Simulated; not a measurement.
The numbers below are computed, except where a source is named.
How relativity changes the ionisation of the curium ion Cm+ ([Rn] 5f7 7s2) to Cm2+ ([Rn] 5f8). Spin-unpolarised spherical Kohn-Sham, PBE, point nucleus unless stated (finite: rms radius 5.8153 fm), a radial shooting solver on a logarithmic mesh with Libxc functionals. A level marked "c x" has the speed of light scaled by that factor and shares open shells by 2j + 1; other Dirac levels either fill j = l - 1/2 first or share by 2j + 1.

level                               E(Cm+) (hartree)  E(Cm2+) (hartree)  IE (eV)   HOMO  <r> HOMO (bohr)
non-rel.                                 -28396.6561        -28396.6947   -1.049     7s            3.981
scalar-rel.                              -31225.4668        -31225.1052    9.840     7s            3.473
scalar-rel., finite nucleus              -31199.0455        -31198.6859    9.785     7s            3.478
Dirac, 2j+1 shares                       -31366.1873        -31365.8167   10.086  7s1/2            3.478
Dirac, low j first                       -31366.3414        -31365.9405   10.910  7s1/2            3.484
Dirac, 2j+1 shares, finite nucleus       -31339.1536        -31338.7851   10.029  7s1/2            3.483
Dirac, c x 2                             -28989.4182        -28989.3641    1.474  7s1/2            3.878
Dirac, c x 5                             -28486.8928        -28486.9168   -0.653  7s1/2            3.965
Dirac, c x 100                           -28396.8797        -28396.9182   -1.048  7s1/2            3.981

NIST Atomic Spectra Database: 12.4 eV (semi-empirical). The relativistic part of the total energy of Cm+ is -2942 hartree (Dirac, 2j+1 shares, finite nucleus), 10 % of the non-relativistic value. Spin polarisation and multiplet splitting of open shells are left out at every level.

Beside tabulated values, note that relativity, absent from the non-relativistic runs, is large for the heavy elements, and spin-unpolarised runs miss the spin-polarisation part of the exchange energy of open shells, and scalar-relativistic runs lack spin-orbit coupling.

Time and hardware: 18 timed runs behind this took 0.12 to 0.24 s of wall time each (median 0.2 s), on one thread (processor not recorded).
